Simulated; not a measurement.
Species: Fl. Configuration: [Rn] 5f14 6d10 7s2 7p1 7d1 (a chosen configuration; the ground configuration is not known). Calculated with a radial shooting solver on a logarithmic mesh with Libxc functionals: Dirac Kohn-Sham, PBE, spin-unpolarised, spherical densities, finite nucleus; open shells are shared between the two j in proportion to 2j + 1; Fermi nuclear charge, rms radius 6.1 fm (estimated from 0.836 A^(1/3) + 0.57 fm).

Radial electron density D(r) = 4 pi r^2 rho(r):

```
   r/bohr * D(r) (the largest magnitude, 236, reaches the edge; | marks zero)
0.0007524 |              *
0.0008972 |                 *
  0.00107 |                    *
 0.001276 |                       *
 0.001521 |                           *
 0.001829 |                               *
  0.00218 |                                   *
   0.0026 |                                       *
   0.0031 |                                           *
 0.003697 |                                              *
 0.004409 |                                                *
 0.005299 |                                                 *
 0.006319 |                                                *
 0.007535 |                                              *
 0.008985 |                                           *
  0.01071 |                                         *
  0.01288 |                                        *
  0.01536 |                                         *
  0.01831 |                                            *
  0.02184 |                                                *
  0.02604 |                                                    *
   0.0313 |                                                     *
  0.03732 |                                                  *
   0.0445 |                                              *
  0.05307 |                                            *
  0.06328 |                                               *
  0.07606 |                                                    *
   0.0907 |                                                      *
   0.1082 |                                                *
    0.129 |                                        *
   0.1538 |                                      *
   0.1834 |                                         *
   0.2204 |                                          *
   0.2628 |                                  *
   0.3134 |                       *
   0.3737 |                 *
   0.4457 |                 *
   0.5357 |                 *
   0.6388 |             *
   0.7617 |         *
   0.9083 |      *
    1.083 |    *
    1.302 |   *
    1.552 |  *
    1.851 | *
    2.207 |*
    2.632 |*
    3.164 *
    3.773 *
    4.499 *
    5.364 *
    6.397 *
    7.628 *
    9.169 *
    10.93 *
    13.04 *
    15.55 *
    18.54 *
    22.28 *
    26.57 *
```

D(r) has 5 maxima, at r = 0.00530, 0.0298, 0.0864, 0.205, 0.471 bohr, and minima at 0.0131, 0.0522, 0.149, 0.398 bohr, inside which lie 2.29, 10.47, 30.23, 63.50 electrons.

Run time: the calculation behind this needed 0.33 s of wall time on one thread (processor not recorded).
